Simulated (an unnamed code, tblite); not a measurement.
Forces on V(OEt)4 (C₈H₂₀O₄V) at its PBE-D4/def2-SVP geometry. The state is a doublet with charge 0.

The xTB rows come from tblite. Single mean-field runs in def2-TZVP are fitted with def2-universal-jkfit. Another isomer (doublet) lies 0.05 eV lower at PBE0-D4/def2-TZVP; other spin states weren't run for this one.

GFN1-xTB (tblite), largest force 1.25 eV/Å:

```xyz
33
positions Å, forces eV/Å
C    -2.972    0.102   -0.951    0.485   -0.772   -0.461
C    -3.097    1.365   -0.102    0.093    0.422    0.284
C     0.888   -2.739   -0.316    0.475    0.744    0.473
C     0.291   -3.226   -1.632   -0.170   -0.130   -0.554
C     0.299    0.346    2.780   -0.901    0.127   -0.466
C     1.399   -0.650    3.134    0.377   -0.468    0.137
C     1.186    1.810   -1.592   -0.602   -0.441    0.378
C     2.075    3.019   -1.327    0.416    0.560    0.142
O    -1.656   -0.416   -1.002   -0.473    0.849    0.745
O     1.057   -1.330   -0.301   -0.955   -0.753    0.131
O    -0.551   -0.151    1.757    1.168    0.427   -0.076
O     0.434    1.496   -0.431    0.321   -0.586   -0.797
V    -0.214   -0.110    0.004    0.040    0.086    0.056
H    -3.298    0.309   -1.998    0.141    0.047    0.328
H    -3.651   -0.692   -0.559    0.235    0.282   -0.028
H    -4.140    1.742   -0.113    0.580   -0.260   -0.020
H    -2.812    1.160    0.951   -0.141    0.011   -0.478
H    -2.432    2.165   -0.487   -0.308   -0.417    0.110
H     1.889   -3.199   -0.146   -0.288    0.129   -0.199
H     0.245   -3.054    0.542    0.112    0.156   -0.326
H     0.172   -4.329   -1.626    0.062    0.622    0.067
H    -0.703   -2.762   -1.799    0.468   -0.210    0.127
H     0.948   -2.952   -2.483   -0.312   -0.106    0.492
H     0.744    1.318    2.460   -0.081   -0.343    0.052
H    -0.336    0.556    3.671    0.228   -0.166   -0.214
H     2.039   -0.254    3.949   -0.386   -0.150   -0.472
H     0.961   -1.611    3.471    0.165    0.523   -0.191
H     2.039   -0.854    2.252   -0.330    0.147    0.371
H     1.805    0.932   -1.895   -0.120    0.302    0.176
H     0.485    2.022   -2.434    0.205    0.040    0.323
H     2.650    3.288   -2.237   -0.344   -0.198    0.462
H     1.463    3.894   -1.028    0.263   -0.523   -0.154
H     2.793    2.804   -0.510   -0.426    0.049   -0.417
```

GFN2-xTB (tblite), largest force 1.15 eV/Å:

```
C 0.490 -0.580 -0.234
C -0.037 0.497 0.335
C 0.301 0.688 0.333
C -0.214 -0.232 -0.560
C -0.728 0.128 -0.458
C 0.459 -0.440 0.191
C -0.481 -0.445 0.464
C 0.464 0.597 0.050
O -0.214 0.794 0.609
O -0.847 -0.523 0.311
O 1.079 0.374 -0.164
O 0.174 -0.658 -0.834
V -0.162 -0.092 -0.008
H 0.206 0.007 0.302
H 0.302 0.243 -0.024
H 0.567 -0.267 -0.043
H -0.081 -0.016 -0.510
H -0.268 -0.452 0.116
H -0.253 0.194 -0.192
H 0.086 0.251 -0.318
H 0.082 0.642 0.050
H 0.503 -0.150 0.167
H -0.317 -0.118 0.511
H -0.123 -0.376 -0.044
H 0.172 -0.190 -0.244
H -0.408 -0.178 -0.476
H 0.169 0.542 -0.184
H -0.378 0.162 0.337
H -0.164 0.248 0.248
H 0.124 0.007 0.370
H -0.359 -0.186 0.518
H 0.302 -0.534 -0.168
H -0.446 0.062 -0.450
```

PBE-D4/def2-TZVP (unnamed code), largest force 0.50 eV/Å:

```
C -0.483 -0.016 -0.134
C 0.031 0.191 0.143
C 0.045 -0.412 0.239
C -0.091 -0.015 -0.221
C 0.118 0.340 0.291
C 0.152 -0.195 0.028
C 0.119 -0.096 -0.444
C 0.120 0.190 0.095
O -0.112 -0.115 -0.160
O 0.175 -0.037 -0.078
O -0.116 -0.051 0.149
O 0.053 0.214 0.058
V 0.005 -0.011 0.010
H 0.123 -0.043 0.272
H 0.212 0.202 -0.077
H 0.265 -0.115 -0.011
H -0.097 0.055 -0.276
H -0.190 -0.209 0.091
H -0.258 0.145 -0.063
H 0.154 0.095 -0.240
H 0.034 0.280 0.019
H 0.269 -0.148 0.039
H -0.171 -0.078 0.238
H -0.108 -0.263 0.080
H 0.147 -0.076 -0.236
H -0.174 -0.080 -0.209
H 0.108 0.257 -0.082
H -0.156 0.060 0.242
H -0.158 0.242 0.088
H 0.169 -0.047 0.237
H -0.156 -0.083 0.223
H 0.162 -0.236 -0.089
H -0.189 0.053 -0.224
```

Wall times with 33 atoms in the input: PBE-D4/def2-TZVP single point in the unnamed code, 4.6 s on one NVIDIA H100 GPU, with 2 threads of AMD EPYC 7R13. The times give a sense of scale. The hosts and some GPUs were shared, so the times are rough. The unnamed code was a development build.
